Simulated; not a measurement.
Al4+, configuration [He] 2s2 2p5 (the NIST ground configuration).

Method: non-relativistic Kohn-Sham, RPBE, spin-polarised, spherical densities, point nucleus; open shells are filled with parallel spins first; computed with a radial shooting solver on a logarithmic mesh with Libxc functionals.

Energy parts (eV):
part                      energy
total                  -6420.921
kinetic                 6412.715
electron-nucleus      -14707.675
Hartree                 2328.363
exchange-correlation    -454.325

Orbitals (lengths in bohr, moments of r in powers of bohr; <r^-3> diverges for s and p1/2; r(90%) holds 90 % of the orbital's charge):
orbital  occ.  eigenvalue (eV)  <r^-3>  r(90%)     <r>   <1/r>
1s up       1        -1588.224       -   0.215  0.1204   12.58
1s down     1        -1586.855       -   0.215  0.1203   12.59
2s up       1        -177.2646       -   0.945  0.6033   2.422
2s down     1        -174.3372       -   0.952  0.6066   2.407
2p up       3        -140.1038   39.42   0.940  0.5642   2.321
2p down     2        -136.8470   38.85   0.951  0.5695   2.304
3s up       0         -48.7396       -    2.62   1.789  0.7796
3s down     0         -48.2113       -    2.64   1.800  0.7747

The highest occupied level is 2p down at -136.85 eV. The spin density at the nucleus is -0.1691 e/bohr^3 (1s -0.8690, 2s 0.7000), a Fermi contact field of -8.86 T. Summed over all electrons, <r^2> = 2.915 bohr^2, which gives a Langevin (diamagnetic) susceptibility term of -2.31 x 10^-6 cm^3/mol. Virial ratio -V/T = 2.00128. The electron density at the nucleus is 1409 e/bohr^3. For comparison, the ionisation energy in NIST's Atomic Spectra Database is 153.83 eV (semi-empirical). In exact Kohn-Sham theory the highest level is minus the ionisation energy, but local and semilocal functionals leave it too shallow, through self-interaction and a potential that decays too fast; potentials with the right tail come closer.

Run time: the calculation behind this took 0.1 s (wall time) on one thread (processor not recorded).
